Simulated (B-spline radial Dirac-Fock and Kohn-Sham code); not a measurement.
# Photoemission from Bh⁴⁺ at 12800 eV, detector at θ = 90°, φ = 0°

System: bohrium as Bh⁴⁺ in the configuration 1s2 2s2 2p6 3s2 3p6 3d10 4s2 4p6 4d10 4f14 5s2 5p6 5d10 5f14 6s2 6p6 6d3 (predicted ground configuration). Level of theory: Dirac-Hartree-Slater photoionisation with a Latter tail; cross sections with all multipoles, angular parameters from the dipole term and its interference with E2; a B-spline atomic structure program. Thresholds are orbital energies of the model. For linearly polarised light dσ/dΩ = σ/(4π) [1 + β P₂(cos θ) + (δ + γ cos²θ) sin θ cos φ], with θ from the polarisation vector and φ the angle between the beam and the projection of the electron momentum on the plane normal to the polarisation. The dipole factor is 1 + βP₂ and the non-dipole term is the rest of the bracket. Open shells are filled statistically over j.

| subshell | threshold (eV) | σ (kb) | β | γ | δ | dipole factor | non-dipole term | dσ/dΩ (kb/sr) |
| --- | --- | --- | --- | --- | --- | --- | --- | --- |
| 3s | 9025.0 | 3.78 | 1.48 | 1.27 | -0.010 | 0.261 | -0.010 | 0.0757 |
| 3p1/2 | 8583.1 | 5.89 | 1.47 | 0.22 | -0.007 | 0.266 | -0.007 | 0.121 |
| 3p3/2 | 6553.0 | 12.8 | 1.55 | -0.08 | 0.035 | 0.227 | +0.035 | 0.266 |
| 3d3/2 | 5848.0 | 11.1 | 1.31 | 0.61 | 0.169 | 0.346 | +0.169 | 0.456 |
| 3d5/2 | 5480.2 | 13.5 | 1.26 | 0.90 | 0.152 | 0.368 | +0.152 | 0.559 |
| 4s | 2551.0 | 1.31 | 1.57 | 0.30 | -0.017 | 0.214 | -0.017 | 0.0205 |
| 4p1/2 | 2336.2 | 1.83 | 1.67 | 0.06 | -0.021 | 0.163 | -0.021 | 0.0208 |
| 4p3/2 | 1765.8 | 3.52 | 1.71 | 0.14 | 0.039 | 0.143 | +0.039 | 0.0509 |
| 4d3/2 | 1426.1 | 2.57 | 1.45 | 1.04 | 0.137 | 0.277 | +0.137 | 0.0848 |
| 4d5/2 | 1329.1 | 3.13 | 1.28 | 1.22 | 0.139 | 0.361 | +0.139 | 0.125 |
| 4f5/2 | 880.7 | 0.587 | 0.90 | 1.78 | 0.390 | 0.552 | +0.390 | 0.0440 |
| 4f7/2 | 852.5 | 0.684 | 0.84 | 1.80 | 0.407 | 0.581 | +0.407 | 0.0537 |
| 5s | 665.2 | 0.403 | 1.59 | 0.15 | -0.018 | 0.203 | -0.018 | 0.00593 |
| 5p1/2 | 571.2 | 0.524 | 1.70 | 0.11 | -0.020 | 0.150 | -0.020 | 0.00543 |
| 5p3/2 | 413.3 | 0.958 | 1.75 | 0.21 | 0.040 | 0.127 | +0.040 | 0.0127 |
| 5d3/2 | 274.8 | 0.604 | 1.47 | 1.13 | 0.129 | 0.266 | +0.129 | 0.0190 |
| 5d5/2 | 251.7 | 0.725 | 1.27 | 1.28 | 0.135 | 0.364 | +0.135 | 0.0288 |
| 5f5/2 | 91.39 | 0.105 | 0.88 | 1.78 | 0.382 | 0.558 | +0.382 | 0.00782 |
| 5f7/2 | 86.99 | 0.120 | 0.82 | 1.80 | 0.400 | 0.588 | +0.400 | 0.00940 |
| 6s | 147.8 | 0.0928 | 1.60 | 0.12 | -0.018 | 0.201 | -0.018 | 0.00135 |
| 6p1/2 | 115.9 | 0.107 | 1.71 | 0.12 | -0.020 | 0.147 | -0.020 | 0.00108 |
| 6p3/2 | 85.74 | 0.173 | 1.75 | 0.23 | 0.039 | 0.123 | +0.039 | 0.00224 |
| 6d3/2 | 48.93 | 0.0212 | 1.47 | 1.15 | 0.128 | 0.264 | +0.128 | 0.000661 |
| 6d5/2 | 46.27 | 0.0246 | 1.27 | 1.29 | 0.135 | 0.364 | +0.135 | 0.000977 |

Values without a named source are computed, but for edge energies of neutral atoms, which are taken from tables.
